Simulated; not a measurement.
Values are calculated unless marked as measured or tabulated.
All-electron atom: No45+ in [Kr] 4d10 4f11.

Code: a radial shooting solver on a logarithmic mesh with Libxc functionals. Model: scalar-relativistic Kohn-Sham, PBE, spin-polarised, spherical densities, point nucleus; open shells are filled with parallel spins first (spin-orbit coupling, left out, can overturn this in heavy ions).

Energy parts (eV):
total: -963404.40
kinetic: 1206094.14
electron-nucleus: -2395790.20
Hartree: 239828.42
exchange-correlation: -13536.75

Orbitals (lengths in bohr, moments of r in powers of bohr):
orbital  occ.  eigenvalue (eV)      <r>      <r^2>
1s down     1        -152315.7  0.01157  0.0001914
1s up       1        -152315.7  0.01157  0.0001914
2s up       1        -31135.85  0.04855   0.002820
2s down     1        -31135.67  0.04854   0.002820
2p up       3        -25074.61  0.04689   0.002704
2p down     3        -25074.43  0.04689   0.002704
3s up       1        -9416.149   0.1255    0.01807
3s down     1        -9411.483   0.1254    0.01806
3p up       3        -7770.420   0.1323    0.02035
3p down     3        -7765.199   0.1323    0.02033
3d up       5        -6592.269   0.1210    0.01708
3d down     5        -6588.170   0.1209    0.01706
4s up       1        -3739.985   0.2642    0.07865
4s down     1        -3733.050   0.2643    0.07872
4p up       3        -3187.649   0.2868    0.09323
4p down     3        -3181.387   0.2870    0.09334
4d up       5        -2730.238   0.2917    0.09744
4d down     5        -2724.037   0.2920    0.09761
4f up       7        -2293.174   0.2737    0.08555
4f down     4        -2285.800   0.2741    0.08580
5s up       0        -1950.091   0.4837     0.2610
5s down     0        -1946.977   0.4843     0.2615
5p up       0        -1728.894   0.5242     0.3075
5p down     0        -1726.261   0.5248     0.3081

The highest occupied level is 4f down at -2285.8 eV. For comparison, the ionisation energy in NIST's Atomic Spectra Database is 2200 eV (theoretical). In exact Kohn-Sham theory the highest level is minus the ionisation energy, but local and semilocal functionals leave it too shallow, through self-interaction and a potential that decays too fast; potentials with the right tail come closer. The density falls to 0.001 e/bohr^3 at r = 0.90 bohr. Spin moment in Bohr magnetons: 3. Summed over all electrons, <r^2> = 2.985 bohr^2, which gives a Langevin (diamagnetic) susceptibility term of -2.36 x 10^-6 cm^3/mol.

The calculation behind this took 0.22 s on one thread (processor not recorded).
